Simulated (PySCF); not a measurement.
Input of a run (PBE0-D3(BJ)/def2-SVP geometry optimisation, gas phase (PySCF 2.14.0)), started from GFN2-xTB:
```
{"job": {"xc": "PBE0", "basis": "def2-SVP", "d3": "d3bj", "grid": 1, "kind": "geom"}, "charge": 0, "multiplicity": 1}
C      1.745391    -1.063366     1.284953
C      0.681637    -0.967629     0.171829
Al     1.220436     0.568897    -0.992563
As    -1.117681    -0.528402     0.961928
C     -2.077615    -0.525706    -0.765409
C     -0.863366     1.430002     1.038452
H      2.657550    -1.533305     0.912204
H      2.013724    -0.063326     1.639827
H      1.386797    -1.638876     2.143095
H      0.557602    -1.968352    -0.272205
H      2.303536     1.527430    -0.416092
H      0.680635     0.906705    -2.411602
H     -2.243982    -1.544408    -1.113655
H     -3.047054    -0.038448    -0.666870
H     -1.482938     0.008702    -1.510613
H     -1.801434     1.948722     1.233172
H     -0.156368     1.701117     1.821951
H     -0.465630     1.786560     0.076623
```

Output (energies in Eh, forces in Eh/bohr):
```
step   0  E = -2636.88991493  max force = 0.015403
step   1  E = -2636.89549646  max force = 0.002421
step   2  E = -2636.89598491  max force = 0.001871
step   3  E = -2636.89642462  max force = 0.001897
step   4  E = -2636.89661770  max force = 0.001130
step   5  E = -2636.89673806  max force = 0.000620
step   6  E = -2636.89680214  max force = 0.000614
step   7  E = -2636.89682549  max force = 0.000344
step   8  E = -2636.89683616  max force = 0.000184
optimisation converged
```

Task: Summarise the run.

Result: The energy falls by 0.188 eV over 9 energy and gradient evaluations, the largest force component goes from 0.0154 to 1.8e-04 Eh/bohr, and the atoms move by 0.286 Å rms after alignment. The bond that changes most is C2–Al3 (ends: sp3 CH carbon; aluminium bonded to C and 2 H), which shortens by 0.042 Å. Bonds longer at the end by more than 0.005 Å: 12 of 17; shorter: 4. Among the angles that change most is C1–C2–Al3, from 106.4° to 116.6°. Among the dihedrals that turn most is H10–C2–As4–C5, from -64° to -40°. The energy never rose by more than 1e-6 Eh on the way. The first step brought 81 % of the lowering.

Task: What are the final bond lengths?

Result: C1–C2 1.529 Å, C2–Al3 1.960 Å, C2–As4 1.996 Å, As4–C5 1.966 Å, As4–C6 1.990 Å, C1–H7 1.102 Å, C1–H8 1.103 Å, C1–H9 1.104 Å, C2–H10 1.104 Å, Al3–H11 1.594 Å, Al3–H12 1.595 Å, C5–H13 1.100 Å, C5–H14 1.100 Å, C5–H15 1.100 Å, C6–H16 1.100 Å, C6–H17 1.101 Å, C6–H18 1.108 Å. Numbering counts from 1 in the input's order; the species is `C[C@H]([AlH2])[As](C)C`.

The run used 166 basis functions and 57 SCF cycles in all. Time: 2.4 min wall; peak memory 0.77 GiB. Hardware: Arm Neoverse N1, one thread, no GPU, on a shared host.

No PBE0-D3(BJ)/def2-SVP frequencies stand behind this structure, so it isn't proved a minimum. One conformer, not necessarily the lowest.
